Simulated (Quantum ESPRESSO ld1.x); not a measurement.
Species: the fermium ion Fm7+. Configuration: [Rn] 5f7 (the NIST ground configuration). Calculated with ld1.x of Quantum ESPRESSO 7.5: Dirac Kohn-Sham, PBEsol, spin-unpolarised, spherical densities, point nucleus; open shells are shared between the two j in proportion to 2j + 1.

Unscreened Slater integrals over Kohn-Sham orbitals (hartree). Large and small components are both included.

integral,value
"F0(5f7/2,5f7/2)",0.94798
"F2(5f7/2,5f7/2)",0.48371
"F4(5f7/2,5f7/2)",0.32099
"F6(5f7/2,5f7/2)",0.23768
"F0(5f7/2,5f5/2)",0.95680
"F2(5f7/2,5f5/2)",0.48794
"F4(5f7/2,5f5/2)",0.32380
"G2(5f7/2,5f5/2)",0.48705
"G4(5f7/2,5f5/2)",0.32330
"G6(5f7/2,5f5/2)",0.23943
"F0(5f7/2,6p3/2)",0.71697
"F2(5f7/2,6p3/2)",0.30614
"G2(5f7/2,6p3/2)",0.16335
"G4(5f7/2,6p3/2)",0.12863
"F0(5f7/2,6p1/2)",0.78966
"G4(5f7/2,6p1/2)",0.18355
"F0(5f7/2,6s1/2)",0.83032
"G3(5f7/2,6s1/2)",0.24301
"F0(5f5/2,5f5/2)",0.96592
"F2(5f5/2,5f5/2)",0.49260
"F4(5f5/2,5f5/2)",0.32698
"F0(5f5/2,6p3/2)",0.72010
"F2(5f5/2,6p3/2)",0.30290
"G2(5f5/2,6p3/2)",0.15623
"G4(5f5/2,6p3/2)",0.12393
"F0(5f5/2,6p1/2)",0.79398
"G2(5f5/2,6p1/2)",0.23607
"F0(5f5/2,6s1/2)",0.83544
"G3(5f5/2,6s1/2)",0.23699
"F0(6p3/2,6p3/2)",0.62356
"F2(6p3/2,6p3/2)",0.34507
"F0(6p3/2,6p1/2)",0.66075
"G2(6p3/2,6p1/2)",0.33544
"F0(6p3/2,6s1/2)",0.67925
"G1(6p3/2,6s1/2)",0.39896
"F0(6p1/2,6p1/2)",0.71023
"F0(6p1/2,6s1/2)",0.73558
"G1(6p1/2,6s1/2)",0.51133
"F0(6s1/2,6s1/2)",0.76493

Timing: the run behind this took 1.3 s (wall time) on one thread (processor not recorded).
